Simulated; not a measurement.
Results of a calculation; reference values are marked as such.
The uranium ion U65+, configuration [Ar] 3d9.

Level of theory: non-relativistic Kohn-Sham, TPSS, spin-polarised, spherical densities, point nucleus; open shells are filled with parallel spins first (spin-orbit coupling, left out, can overturn this in heavy ions); meta-GGA in the generalised Kohn-Sham scheme; relativity is left out, which matters for an element this heavy (a radial shooting solver on a logarithmic mesh with Libxc functionals).

Energy parts (Ry):
| part | energy |
|---|---|
| total | -43666.2606 |
| kinetic | 43663.1577 |
| electron-nucleus | -93129.0233 |
| Hartree | 6346.5381 |
| exchange-correlation | -546.9331 |

Orbitals (lengths in bohr, moments of r in powers of bohr; <r^-3> diverges for s and p1/2):
1s down: occ. 1; eigenvalue (Ry) -7697.010; <r^4> 3.273e-07; <r^2> 0.0003606
1s up: occ. 1; eigenvalue (Ry) -7697.009; <r^4> 3.273e-07; <r^2> 0.0003606
2s up: occ. 1; eigenvalue (Ry) -1583.321; <r^4> 0.00005038; <r^2> 0.005500
2s down: occ. 1; eigenvalue (Ry) -1582.891; <r^4> 0.00005036; <r^2> 0.005498
2p up: occ. 3; eigenvalue (Ry) -1543.093; <r^4> 0.00003118; <r^-3> 28300; <r^2> 0.004036
2p down: occ. 3; eigenvalue (Ry) -1542.785; <r^4> 0.00003116; <r^-3> 28320; <r^2> 0.004035
3s up: occ. 1; eigenvalue (Ry) -603.3252; <r^4> 0.001424; <r^2> 0.03129
3s down: occ. 1; eigenvalue (Ry) -602.9383; <r^4> 0.001426; <r^2> 0.03130
3p up: occ. 3; eigenvalue (Ry) -584.8659; <r^4> 0.001218; <r^-3> 6852; <r^2> 0.02837
3p down: occ. 3; eigenvalue (Ry) -584.4285; <r^4> 0.001220; <r^-3> 6841; <r^2> 0.02840
3d up: occ. 5; eigenvalue (Ry) -551.9162; <r^4> 0.0007503; <r^-3> 1248; <r^2> 0.02121
3d down: occ. 4; eigenvalue (Ry) -551.3242; <r^4> 0.0007521; <r^-3> 1247; <r^2> 0.02124

The highest occupied level is 3d down at -7501.1 eV. Spin moment in Bohr magnetons: 1. Summed over all electrons, <r^2> = 0.4598 bohr^2, which gives a Langevin (diamagnetic) susceptibility term of -0.364 x 10^-6 cm^3/mol. The spin density at the nucleus is -5.63 e/bohr^3 (1s -0.05, 2s -14.28, 3s 8.70). Virial ratio -V/T = 2.00007. The density falls to 0.001 e/bohr^3 at r = 0.52 bohr. For comparison, the ionisation energy in NIST's Atomic Spectra Database is 7550 eV (theoretical). In exact Kohn-Sham theory the highest level is minus the ionisation energy; the functional's error, spin-orbit coupling or QED terms that a run lacks, the filling of open shells and the uncertainty of a tabulated value can all part the two.

Time and hardware: the calculation behind this took 0.09 s of wall time on one thread (processor not recorded).
